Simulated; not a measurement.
Q: These are the eigenvalues of the occupied orbitals of an atom or ion with whole-number occupations (eV). All-electron calculation, Dirac Kohn-Sham, LDA (Slater exchange, Perdew-Wang correlation), spin-unpolarised, spherical densities, point nucleus. Program: a radial shooting solver on a logarithmic mesh with Libxc functionals.

1s1/2: -149890.9
2s1/2: -29156.90
2p1/2: -28189.86
2p3/2: -21696.85
3s1/2: -7587.322
3p1/2: -7151.165
3p3/2: -5614.839
3d3/2: -4959.663
3d5/2: -4669.787
4s1/2: -2039.640
4p1/2: -1838.198
4p3/2: -1417.165
4d3/2: -1108.373
4d5/2: -1034.723
4f5/2: -627.3677
4f7/2: -606.6607
5s1/2: -471.3491
5p1/2: -387.4313
5p3/2: -275.8304
5d3/2: -155.5521
5d5/2: -139.2396
6s1/2: -63.8949
6p1/2: -38.9489
6p3/2: -22.3569
5f5/2: -7.0997
5f7/2: -4.7640
7s1/2: -4.3650

Which element is it, and in what charge state? The configuration may be excited. Open shells, if any, fill j = l - 1/2 first.

A: Z = 102, nobelium, charge 0: No in [Rn] 5f14 7s2. The list shows which subshells hold electrons but not how many an open one holds; the 1s level, -5508.4 hartree, gives Z - s = 105.0 by -(Z - s)^2/2, which with screening and relativity narrows Z to a few neighbours, and the depths of the outer levels then fix element, charge and occupations together.

The calculation behind this took 0.27 s on one thread (processor not recorded).
